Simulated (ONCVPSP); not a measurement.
# Pseudopotential generation for Cr (Z = 24): ONCV, Wu-Cohen, fully relativistic.

```
Element                 : chromium (Cr)
Generator               : ONCVPSP 4.0.1
Type                    : optimised norm-conserving Vanderbilt (ONCV)
Functional              : Wu-Cohen
Relativity              : fully relativistic
Frozen core             : [Ne]
Valence charge          : 14
Reference configuration : 3s2 3p6 3d5 4s1
Partial waves           : 3s+4s: rc 1.65 bohr, ncon 4, nbas 7, qcut 8.2 1/bohr, 2 projectors; 3p: rc 1.50 bohr, ncon 3, nbas 6, qcut 8.4 1/bohr, 2 projectors, debl 4 Ha; 3d: rc 1.60 bohr, ncon 5, nbas 10, qcut 11.7 1/bohr, 2 projectors, debl 1.8 Ha
Local potential         : polynomial inside 1.15 bohr (lpopt 5, dvloc0 2 Ha)
Core correction         : polynomial model core, fcfact 0.75
```

Open shells are filled in proportion to 2j + 1.

All-electron outer shells of the reference configuration (Wu-Cohen, scalar-relativistic, ld1.x):

```
shell  level (eV)  outermost node (bohr)  outermost maximum (bohr)
   2p     -560.69                      –                      0.20
   3s      -73.79                   0.36                      0.78
   3p      -45.35                   0.33                      0.80
   4s       -4.01                   1.12                      2.74
   3d       -2.93                      –                      0.84
```

Results:

| Quantity | Value |
| --- | --- |
| Cutoffs needed | 46 Ha and 53 Ha (the cutoffs (Ha) at which the residual kinetic energy of the hardest occupied pseudo-wave falls to 1 and 0.1 mHa per electron) |
| Ghost test | no bound ghost flagged; no localised positive-energy state flagged |
| Configuration tests | 2 of 4 tests not solved or not reliable |
| rms error of d²Exc/dni dnj | 7.55 mHa without and 4.81 mHa with the model core |

Generation and tests took about 7.3 s on one core of a shared server CPU.
